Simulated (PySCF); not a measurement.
Isomers of C5H8F2SSi.

All values: PBE0/pcSseg-1 (PySCF) at GFN2-xTB geometries, gas phase, one conformer each.

Task: Rank by LUMO energy, lowest first.
A. `[CH3:1][C:2]#[C:3][CH2:4][Si@@H:5]([SH:6])[CH:7]([F:8])[F:9]` with C3–C4–Si5–S6 178°, C4–Si5–S6–H 140°, C4–Si5–C7–F8 -57°
B. `[CH2:1]=[CH:2][SiH2:3][C@@H:4]1[S:5][C@H:6]1[CH:7]([F:8])[F:9]` with C1–C2–Si3–C4 -10°, C2–Si3–C4–S5 162°, S5–C6–C7–F8 148°
C. `F[Si@@H]1C[C@]2(F)CC[C@H]1S2`
D. `[F:1][C@@H:2]1[CH2:3][S:4][CH:5]=[CH:6][CH2:7][Si@H:8]1[F:9]` with F1–C2–C3–S4 171°, C2–C3–S4–C5 91°, C3–S4–C5–C6 -74°, C5–C6–C7–Si8 72°
E. `[F:1][SiH:2]([F:3])[C@@H:4]1[CH2:5][CH2:6][C:7](=[S:8])[CH2:9]1` with F1–Si2–C4–C5 -172°, Si2–C4–C5–C6 -164°, C4–C5–C6–C7 32°, C5–C6–C7–S8 168°, C6–C7–C9–C4 -12°
F. `[CH3:1][S:2][C:3]1=[C:4]([F:5])[C@H:6]([F:7])[SiH2:8][CH2:9]1` with C1–S2–C3–C4 13°, C3–C4–C6–F7 103°, C4–C6–Si8–C9 15°, C6–Si8–C9–C3 -14°, S2–C3–C9–Si8 -169°

Result: E (-2.22 eV), D (-0.76 eV), B (-0.57 eV), F (-0.26 eV), C (-0.08 eV), A (0.11 eV).

Task: Rank by dipole moment, highest first.
A. `[F:1][CH:2]([F:3])[C@H:4]1[CH2:5][C:6](=[S:7])[CH2:8][SiH2:9]1` with F1–C2–C4–C5 -66°, C2–C4–C5–C6 156°, C4–C5–C6–S7 129°, C5–C6–C8–Si9 37°, C6–C8–Si9–C4 -14°
B. `[F:1][SiH:2]([F:3])[C@@H:4]1[CH2:5][CH2:6][C:7](=[S:8])[CH2:9]1` with F1–Si2–C4–C5 -172°, Si2–C4–C5–C6 -164°, C4–C5–C6–C7 32°, C5–C6–C7–S8 168°, C6–C7–C9–C4 -12°
C. `[F:1]/[CH:2]=[C:3](\[F:4])[C@@H:5]1[SiH2:6][CH2:7][C@@H:8]1[SH:9]` with C2–C3–C5–Si6 66°, C7–C8–S9–H -177°, C3–C5–Si6–C7 -108°, C5–Si6–C7–C8 -13°, Si6–C7–C8–S9 142°, C3–C5–C8–C7 101°
D. `F[Si@@H]1C[C@]2(F)CC[C@H]1S2`
E. `[F:1][C@@H:2]1[CH2:3][S:4][CH:5]=[CH:6][CH2:7][Si@H:8]1[F:9]` with F1–C2–C3–S4 171°, C2–C3–S4–C5 91°, C3–S4–C5–C6 -74°, C5–C6–C7–Si8 72°
F. `[CH3:1][C:2]#[C:3][CH2:4][Si@@H:5]([SH:6])[CH:7]([F:8])[F:9]` with C3–C4–Si5–S6 178°, C4–Si5–S6–H 140°, C4–Si5–C7–F8 -57°

Result: C (3.41 D), F (2.76 D), E (2.53 D), B (1.79 D), D (1.37 D), A (0.91 D).

Task: Rank by the lowest Hirshfeld charge on any atom, highest value first.
A. `[CH2:1]=[CH:2][SiH2:3][C@@H:4]1[S:5][C@H:6]1[CH:7]([F:8])[F:9]` with C1–C2–Si3–C4 -10°, C2–Si3–C4–S5 162°, S5–C6–C7–F8 148°
B. `[CH3:1][S:2][C:3]1=[C:4]([F:5])[C@H:6]([F:7])[SiH2:8][CH2:9]1` with C1–S2–C3–C4 13°, C3–C4–C6–F7 103°, C4–C6–Si8–C9 15°, C6–Si8–C9–C3 -14°, S2–C3–C9–Si8 -169°
C. `[F:1][C@@H:2]1[CH2:3][S:4][CH:5]=[CH:6][CH2:7][Si@@H:8]1[F:9]` with F1–C2–C3–S4 -97°, C2–C3–S4–C5 66°, C3–S4–C5–C6 -90°, C5–C6–C7–Si8 34°
D. `[F:1][SiH:2]([F:3])[C@@H:4]1[CH2:5][CH2:6][C:7](=[S:8])[CH2:9]1` with F1–Si2–C4–C5 -172°, Si2–C4–C5–C6 -164°, C4–C5–C6–C7 32°, C5–C6–C7–S8 168°, C6–C7–C9–C4 -12°

Result: A (-0.142 e), B (-0.163 e), D (-0.202 e), C (-0.223 e).

All values together:

```
                           SMILES  μ (D)  HOMO (eV)  LUMO (eV)  lowest IAO charge (e)  highest IAO charge (e)  lowest Hirshfeld charge (e)  highest Hirshfeld charge (e)
     F[Si@@H]1C[C@]2(F)CC[C@H]1S2   1.37      -6.87      -0.08             -0.590 (C)             +1.188 (Si)                   -0.207 (F)                   +0.429 (Si)
F[C@@H]1C[C@]1(F)[C@@H]1C[SiH2]S1   1.27      -6.82      -0.31             -0.543 (C)             +0.721 (Si)                   -0.166 (C)                   +0.336 (Si)
             CC#CC[Si@@H](S)C(F)F   2.76      -7.35       0.11             -0.554 (C)             +0.843 (Si)                   -0.141 (C)                   +0.339 (Si)
        F[SiH](F)[C@@H]1CCC(=S)C1   1.79      -6.47      -2.22             -0.528 (F)             +1.474 (Si)                   -0.202 (F)                   +0.517 (Si)
        CSC1=C(F)[C@H](F)[SiH2]C1   1.66      -6.38      -0.26             -0.540 (C)             +0.766 (Si)                   -0.163 (C)                   +0.358 (Si)
F[C@@H]1C[C@@]1(F)[C@H]1C[SiH2]S1   3.47      -7.20      -0.63             -0.546 (C)             +0.719 (Si)                   -0.163 (C)                   +0.349 (Si)
           F[C@@H]1CSC=CC[Si@H]1F   2.53      -6.91      -0.76             -0.581 (C)             +1.219 (Si)                   -0.204 (F)                   +0.440 (Si)
        FC(F)[C@H]1CC(=S)C[SiH2]1   0.91      -6.42      -2.11             -0.557 (C)             +0.748 (Si)                   -0.165 (C)                   +0.350 (Si)
  F/C=C(\F)[C@@H]1[SiH2]C[C@@H]1S   3.41      -6.59      -0.31             -0.540 (C)             +0.753 (Si)                   -0.166 (C)                   +0.363 (Si)
         FC1=C[C@@H](F)[SiH2]CCS1   2.97      -7.08      -0.67             -0.545 (C)             +0.751 (Si)                   -0.162 (C)                   +0.336 (Si)
     C=C[SiH2][C@@H]1S[C@H]1C(F)F   2.01      -7.01      -0.57             -0.448 (C)             +0.775 (Si)                   -0.142 (C)                   +0.339 (Si)
          F[C@@H]1CSC=CC[Si@@H]1F   1.68      -7.30      -0.65             -0.573 (C)             +1.157 (Si)                   -0.223 (F)                   +0.390 (Si)
```

Conformers: `[F:1][C@@H:2]1[CH2:3][C@:4]1([F:5])[C@@H:6]1[CH2:7][SiH2:8][S:9]1` with C3–C4–C6–C7 -174°, F1–C2–C3–C4 -108°, C2–C3–C4–F5 -105°, C4–C6–C7–Si8 -104°, C6–C7–Si8–S9 -12°; `[CH3:1][C:2]#[C:3][CH2:4][Si@@H:5]([SH:6])[CH:7]([F:8])[F:9]` with C3–C4–Si5–S6 178°, C4–Si5–S6–H 140°, C4–Si5–C7–F8 -57°; `[F:1][SiH:2]([F:3])[C@@H:4]1[CH2:5][CH2:6][C:7](=[S:8])[CH2:9]1` with F1–Si2–C4–C5 -172°, Si2–C4–C5–C6 -164°, C4–C5–C6–C7 32°, C5–C6–C7–S8 168°, C6–C7–C9–C4 -12°; `[CH3:1][S:2][C:3]1=[C:4]([F:5])[C@H:6]([F:7])[SiH2:8][CH2:9]1` with C1–S2–C3–C4 13°, C3–C4–C6–F7 103°, C4–C6–Si8–C9 15°, C6–Si8–C9–C3 -14°, S2–C3–C9–Si8 -169°; `[F:1][C@@H:2]1[CH2:3][C@@:4]1([F:5])[C@H:6]1[CH2:7][SiH2:8][S:9]1` with C3–C4–C6–C7 -74°; `[F:1][C@@H:2]1[CH2:3][S:4][CH:5]=[CH:6][CH2:7][Si@H:8]1[F:9]` with F1–C2–C3–S4 171°, C2–C3–S4–C5 91°, C3–S4–C5–C6 -74°, C5–C6–C7–Si8 72°; `[F:1][CH:2]([F:3])[C@H:4]1[CH2:5][C:6](=[S:7])[CH2:8][SiH2:9]1` with F1–C2–C4–C5 -66°, C2–C4–C5–C6 156°, C4–C5–C6–S7 129°, C5–C6–C8–Si9 37°, C6–C8–Si9–C4 -14°; `[F:1]/[CH:2]=[C:3](\[F:4])[C@@H:5]1[SiH2:6][CH2:7][C@@H:8]1[SH:9]` with C2–C3–C5–Si6 66°, C7–C8–S9–H -177°, C3–C5–Si6–C7 -108°, C5–Si6–C7–C8 -13°, Si6–C7–C8–S9 142°, C3–C5–C8–C7 101°; `[F:1][C:2]1=[CH:3][C@@H:4]([F:5])[SiH2:6][CH2:7][CH2:8][S:9]1` with C2–C3–C4–F5 166°, C3–C4–Si6–C7 73°, C4–Si6–C7–C8 -54°, Si6–C7–C8–S9 70°; `[CH2:1]=[CH:2][SiH2:3][C@@H:4]1[S:5][C@H:6]1[CH:7]([F:8])[F:9]` with C1–C2–Si3–C4 -10°, C2–Si3–C4–S5 162°, S5–C6–C7–F8 148°; `[F:1][C@@H:2]1[CH2:3][S:4][CH:5]=[CH:6][CH2:7][Si@@H:8]1[F:9]` with F1–C2–C3–S4 -97°, C2–C3–S4–C5 66°, C3–S4–C5–C6 -90°, C5–C6–C7–Si8 34°.

Cost: 12 timed runs behind this (PBE0/pcSseg-1 NMR shielding; inputs of 17 atoms) took 53 to 87 s of wall time each (median 72 s), on one thread of Arm Neoverse N1 or Intel Xeon. The hosts were shared with other jobs, which can slow a run.
